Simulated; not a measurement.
Input (BLYP/def2-TZVPD):

Input:
```yaml
crystal:
  periodic: [false, false, false]
  atoms:
    - {symbol: C, position_ang: [-3.30949997, -0.61996611, -0.09568252]}
    - {symbol: C, position_ang: [-1.96820462, -0.98462743, 0.53392609]}
    - {symbol: C, position_ang: [-0.77968900, -0.39839265, -0.22270060]}
    - {symbol: C, position_ang: [0.57309986, -0.76601871, 0.41796011]}
    - {symbol: C, position_ang: [1.75032770, -0.20393273, -0.28294051]}
    - {symbol: Cl, position_ang: [2.07899497, 1.47966671, -0.16100393]}
    - {symbol: H, position_ang: [-3.37410820, -0.98655032, -1.12290174]}
    - {symbol: H, position_ang: [-3.44851066, 0.46329708, -0.12268129]}
    - {symbol: H, position_ang: [-4.14261336, -1.04901015, 0.46392960]}
    - {symbol: H, position_ang: [-1.86746573, -2.07404980, 0.57819640]}
    - {symbol: H, position_ang: [-1.94169726, -0.63400999, 1.57069154]}
    - {symbol: H, position_ang: [-0.86666203, 0.69090843, -0.26097502]}
    - {symbol: H, position_ang: [-0.79238774, -0.74802533, -1.25968833]}
    - {symbol: H, position_ang: [0.67737045, -1.85552386, 0.43403932]}
    - {symbol: H, position_ang: [0.57031869, -0.42964677, 1.46015058]}
    - {symbol: H, position_ang: [2.24663767, -0.69409759, -1.10706952]}
basis:
  gaussian:
    orbitals: def2-TZVPD
hamiltonian:
  xc: {name: BLYP}
magnetization: {spin_polarized: true, initial_magnetization: 1}
output: {forces: true}
```

Output:

```
Functional definition: BLYP
integrals: 0.33 GiB planned
1660 factors; their error is unknown
0.47 GiB of the device are held for the grids
2.06 GiB of device memory are held for the factors and their scratch space
mean field: 2.56 GiB planned
mean field evaluation 1: about -17842.1828 eV, gradient 7.3e1 eV
mean field evaluation 2: about -17688.0541 eV, gradient 1.6e2 eV
mean field evaluation 4: about -17867.6252 eV, gradient 1.6e1 eV
mean field evaluation 8: about -17868.8162 eV, gradient 3.9e-1 eV
mean field evaluation 16: about -17868.7390 eV, gradient 9.0e-3 eV
mean field -17868.73900048 eV, -656.6640464012 hartree, gradient 8.2e-5 eV, S^2 0.753290; 0 other end points of the search recorded, 0 dependent functions left out
the calculation of the forces begins
reference -17868.73946038 eV, -656.6640633023 hartree; 29, 28 occupied and 292, 293 virtual orbitals, 1660 factors
Total energy: -17868.73946038 eV, -656.6640633023 hartree
Atom 0 at    -3.309500    -0.619966    -0.095683 Å, force    -0.085398     0.007045    -0.018061 eV/Å
Atom 1 at    -1.968205    -0.984627     0.533926 Å, force    -0.039286    -0.033572     0.044272 eV/Å
Atom 2 at    -0.779689    -0.398393    -0.222701 Å, force    -0.061395     0.018893    -0.045237 eV/Å
Atom 3 at     0.573100    -0.766019     0.417960 Å, force     0.147495    -0.010947     0.010300 eV/Å
Atom 4 at     1.750328    -0.203933    -0.282941 Å, force     0.036382    -0.147361     0.032624 eV/Å
Atom 5 at     2.078995     1.479667    -0.161004 Å, force     0.143583     0.404060     0.014987 eV/Å
Atom 6 at    -3.374108    -0.986550    -1.122902 Å, force    -0.036772    -0.070127    -0.207687 eV/Å
Atom 7 at    -3.448511     0.463297    -0.122681 Å, force    -0.051827     0.215982    -0.010518 eV/Å
Atom 8 at    -4.142613    -1.049010     0.463930 Å, force    -0.184490    -0.082070     0.104906 eV/Å
Atom 9 at    -1.867466    -2.074050     0.578196 Å, force     0.012527    -0.227600     0.022286 eV/Å
Atom 10 at    -1.941697    -0.634010     1.570692 Å, force    -0.001711     0.059848     0.220428 eV/Å
Atom 11 at    -0.866662     0.690908    -0.260975 Å, force    -0.024313     0.219724    -0.016320 eV/Å
Atom 12 at    -0.792388    -0.748025    -1.259688 Å, force    -0.001694    -0.066616    -0.216641 eV/Å
Atom 13 at     0.677370    -1.855524     0.434039 Å, force     0.030073    -0.234177     0.008406 eV/Å
Atom 14 at     0.570319    -0.429647     1.460151 Å, force    -0.010804     0.056790     0.234208 eV/Å
Atom 15 at     2.246638    -0.694098    -1.107070 Å, force     0.127631    -0.109872    -0.177952 eV/Å
Dipole moment:    -0.199812    -0.266725    -0.015224 e Å
```

It need not be the lowest isomer of its formula.
